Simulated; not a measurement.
Question: Valence configurations of the protactinium ion Pa+ (all share [Rn]). Calculated with a radial shooting solver on a logarithmic mesh with Libxc functionals: Dirac Kohn-Sham, PBE, spin-unpolarised, spherical densities, point nucleus; open shells fill j = l - 1/2 first. Order these by energy: 5f1.5 7s1.5 7p1; 5f1 6d1 7s2; 6d2 7s2; 5f1.5 6d0.5 7s1.5 7p0.5; 5f2 7s2; 5f1 7s2 7p1; 5f2 6d0.5 7s1.5; 5f2 6d1 7s1; 5f3 7s1; 5f2 7s1 7p1.

Answer: From the lowest, in eV above it: 5f2 7s2 0.000; 5f2 6d0.5 7s1.5 0.420; 5f2 6d1 7s1 0.901; 5f3 7s1 1.465; 5f1 6d1 7s2 1.700; 5f1.5 6d0.5 7s1.5 7p0.5 2.305; 5f2 7s1 7p1 3.319; 5f1.5 7s1.5 7p1 3.883; 5f1 7s2 7p1 5.314; 6d2 7s2 5.545. NIST lists [Rn] 5f2 7s2 as the ground configuration; this level of theory agrees among the configurations tried. The energies are those of spherical spin-averaged densities, not of single terms.

Cost: 10 timed runs behind this took 0.27 to 0.33 s of wall time each (median 0.29 s), on one thread (processor not recorded).
